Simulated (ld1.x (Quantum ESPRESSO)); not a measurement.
F (Z = 9) ultrasoft: all-electron and pseudo phase curves

```json
{
  "Element": "fluorine",
  "Generator": "ld1.x (Quantum ESPRESSO) 7.5",
  "Type": "ultrasoft",
  "Functional": "PBEsol",
  "Relativity": "non-relativistic",
  "Frozen core": "[He]",
  "Valence charge": "7",
  "Reference configuration": "2s1.5 2p5.5",
  "Partial waves": "2s (bound): rcut 0.60, rcutus 0.65 bohr; 2s channel at -1 Ry: rcut 0.60, rcutus 0.65 bohr; 2p (bound): rcut 1.55, rcutus 1.65 bohr; 2p channel at 2.95 Ry: rcut 1.55, rcutus 1.65 bohr; 3d channel at 0.05 Ry: rcut 1.30, rcutus 1.80 bohr; 3d channel at 1.7 Ry: rcut 1.30, rcutus 1.80 bohr",
  "Local potential": "all-electron potential smoothed inside 1.70 bohr (lloc = -1)",
  "Core correction": "none",
  "Augmentation charge": "built from norm-conserving waves at rcut, not smoothed further"
}
```

The phase is arctan(r·u′/u) with u = r·R(r), unwrapped; energies in Ry, scanned from -4 to 5 Ry. A pole is an energy at which the radial function vanishes at the test radius. The pseudo phase is shifted by a multiple of π to meet the all-electron one at the reference energy, and phase errors are pseudo minus all-electron; the curves can meet again beyond the range given. Levels narrower than the energy grid can be missing from the lists of poles.

```tsv
channel	radius (bohr)	reference energy (Ry)	poles, all-electron	poles, pseudo	unbroken range about the reference energy with phases within 0.05 rad	phase error 1 Ry above the reference energy (rad)
s	1.96	-2.20	-1.84	-1.84	the whole range	+0.000
p	1.96	-0.83	-0.38	-0.31	-1.0 to 0.0	+0.061
d	1.96	0.05	none	none	the whole range	+0.000
```

A Bessel basis up to 400 Ry misses an occupied level by 0.87 Ry, so cutoffs and ghosts were not judged. Its overlap operator is not positive definite in a basis up to 400 Ry (lowest eigenvalue s -5.66), so the file is unfit for use: the generalised eigenproblem breaks down once the basis is large enough, and its test numbers describe a broken file.

Phases in the s channel:

```
E (Ry)  all-electron  pseudo
 -4.00         1.252   1.252
 -3.76         1.228   1.228
 -3.52         1.197   1.197
 -3.28         1.151   1.151
 -3.04         1.075   1.075
 -2.80         0.920   0.920
 -2.56         0.463   0.463
 -2.32        -0.792  -0.792
 -2.08        -1.385  -1.385
 -1.84        -1.571  -1.571
 -1.60        -1.661  -1.661
 -1.36        -1.717  -1.717
 -1.12        -1.758  -1.758
 -0.88        -1.792  -1.792
 -0.64        -1.823  -1.823
 -0.40        -1.853  -1.853
 -0.16        -1.884  -1.884
  0.08        -1.917  -1.917
  0.32        -1.954  -1.954
  0.56        -1.996  -1.995
  0.80        -2.045  -2.045
  1.04        -2.105  -2.104
  1.28        -2.181  -2.179
  1.52        -2.279  -2.275
  1.76        -2.408  -2.401
  2.00        -2.582  -2.570
  2.24        -2.813  -2.792
  2.48        -3.100  -3.068
  2.72        -3.408  -3.368
  2.96        -3.688  -3.645
  3.20        -3.909  -3.868
  3.44        -4.074  -4.036
  3.68        -4.197  -4.161
  3.92        -4.290  -4.255
  4.16        -4.361  -4.327
  4.40        -4.417  -4.383
  4.64        -4.463  -4.428
  4.88        -4.500  -4.464
```

Time and hardware: the run behind this took 2.3 s (wall time) on one thread (processor not recorded).
